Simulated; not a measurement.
Ionisation ladder of lanthanum, from La46+ to La51+. Each ion is in the ground configuration listed by NIST, and IE = E(next ion) - E(this ion). All-electron calculation, Dirac Kohn-Sham, PBE, spin-unpolarised, spherical densities, point nucleus; open shells fill j = l - 1/2 first. Program: a radial shooting solver on a logarithmic mesh with Libxc functionals.

| species | configuration | E (hartree) | IE, Delta-SCF (eV) | -e(HOMO) (eV) | HOMO | <r> HOMO (bohr) | IE, NIST (eV) | kind | error (eV) |
|---|---|---|---|---|---|---|---|---|---|
| La46+ | [Ne] 3s1 | -6397.0429 | 3807.1 | 3762.9 | 3s1/2 | 0.252 | 3800 | theory | +7.1 |
| La47+ | [Ne] | -6257.1341 | 8684.8 | 8560.7 | 2p3/2 | 0.0938 | 8669 | theory | +15.8 |
| La48+ | [He] 2s2 2p5 | -5937.9740 | 8934.4 | 8809.3 | 2p3/2 | 0.0930 | 8914 | theory | +20.4 |
| La49+ | [He] 2s2 2p4 | -5609.6406 | 9185.9 | 9059.9 | 2p3/2 | 0.0923 | 9184 | theory | +1.9 |
| La50+ | [He] 2s2 2p3 | -5272.0648 | 9438.9 | 9312.2 | 2p3/2 | 0.0916 | 9437 | theory | +1.9 |
| La51+ | [He] 2s2 2p2 | -4925.1905 | 10163.4 | 10027.8 | 2p1/2 | 0.0854 | 10136 | theory | +27.4 |

Reference values: NIST Atomic Spectra Database (exp. = measured, semi-emp. = semi-empirical, theory = theoretical value adopted there). The ionisation energy per charge of the ion left behind rises most, in proportion, at La47+ ([Ne]), from 81.002 to 180.93 eV. Spin polarisation and multiplet splitting are left out, so open shells lie too high by an amount that depends on their filling.

Beside tabulated values, note that spin-unpolarised runs miss the spin-polarisation part of the exchange energy of open shells.

Time and hardware: 7 timed runs behind this took 0.03 to 2.7 s of wall time each (median 0.04 s), on one thread (processor not recorded).
